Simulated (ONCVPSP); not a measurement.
## Building the ONCV potential for platinum (PBEsol, non-relativistic).

ONCVPSP 4.0.1 was run on this input:

```
# ATOM AND REFERENCE CONFIGURATION
# atsym  z   nc   nv     iexc    psfile
  Pt 78.00   12    3  -116133      upf
#
#   n    l    f
    1    0    2.00
    2    0    2.00
    2    1    6.00
    3    0    2.00
    3    1    6.00
    3    2   10.00
    4    0    2.00
    4    1    6.00
    4    2   10.00
    4    3   14.00
    5    0    2.00
    5    1    6.00
    5    2    9.00
    6    0    0.50
    6    1    0.50
#
# PSEUDOPOTENTIAL AND OPTIMIZATION
# lmax
    2
#
#   l,   rc,      ep,       ncon, nbas, qcut
    0    2.75    0.00    5    8    2.70
    1    3.45    0.00    4    8    1.90
    2    2.40    0.00    3    8    6.80
#
# LOCAL POTENTIAL
# lloc, lpopt,  rc(5),   dvloc0
    4    1    1.55    0.00
#
# VANDERBILT-KLEINMAN-BYLANDER PROJECTORs
# l, nproj, debl
    0    1    3.50
    1    2    3.70
    2    2    0.40
#
# MODEL CORE CHARGE
# icmod, fcfact, rcfact
    3    5.00    1.15
#
# LOG DERIVATIVE ANALYSIS
# epsh1, epsh2, depsh
   -2.00    5.00    0.02
#
# OUTPUT GRID
# rlmax, drl
    6.00    0.01
#
# TEST CONFIGURATIONS
# ncnf
    4
# nvcnf
#   n    l    f
    3
    5    2    9.00
    6    0    1.00
    6    1    0.00
#
    3
    5    2    9.00
    6    0    0.00
    6    1    0.00
#
    3
    5    2    8.00
    6    0    0.00
    6    1    0.00
#
    3
    5    2    9.50
    6    0    0.50
    6    1    0.00
#
```

Command:

```bash
oncvpspnr.x < Pt.dat > Pt.out
```

The program printed (shortened: citation, most of the input echo, consistency checks and plot data are left out):

```
ONCVPSP  (Optimized Norm-Conservinng Vanderbilt PSeudopotential)
scalar-relativistic version 4.0.1

#   n    l    f        energy (Ha)
    1    0    2.00    -2.6141604E+03
    2    0    2.00    -4.3501212E+02
    2    1    6.00    -4.1802195E+02
    3    0    2.00    -1.0133112E+02
    3    1    6.00    -9.3340109E+01
    3    2   10.00    -7.8419909E+01
    4    0    2.00    -2.1161748E+01
    4    1    6.00    -1.7736848E+01
    4    2   10.00    -1.1447333E+01
    4    3   14.00    -3.0564392E+00
    5    0    2.00    -2.9750885E+00
    5    1    6.00    -1.9092459E+00
    5    2    9.00    -2.9835508E-01
    6    0    0.50    -1.7349323E-01
    6    1    0.50    -4.7152064E-02

Reference configufation results
  iterations    32
  all-electron total energy (Ha)   -1.73304246D+04

Begin loop to  construct optimized pseudo wave functions
and semi-local pseudopoentials for all angular momenta

Calculating optimized projector #   1

 for l=   0

    Fraction of norm inside rc  0.365778
    Optimizing pswf for qcut=   2.70 a_B^-1,  ecut=   3.63 Ha
    Residual kinetic energy error=  5.92D-04 Ha
 ERROR pspot:  first pseudo wave function has node,          program will stop
 ERROR pspot: try changing psp parameters for this l
```

oncvpspnr.x prints “scalar-relativistic version” in its banner although the run is non-relativistic.

The run stopped because the optimised pseudo-wave of the first projector has a node, so the radial equation cannot be inverted for a potential.

The run took about 0.4 s on one core of a shared server CPU.
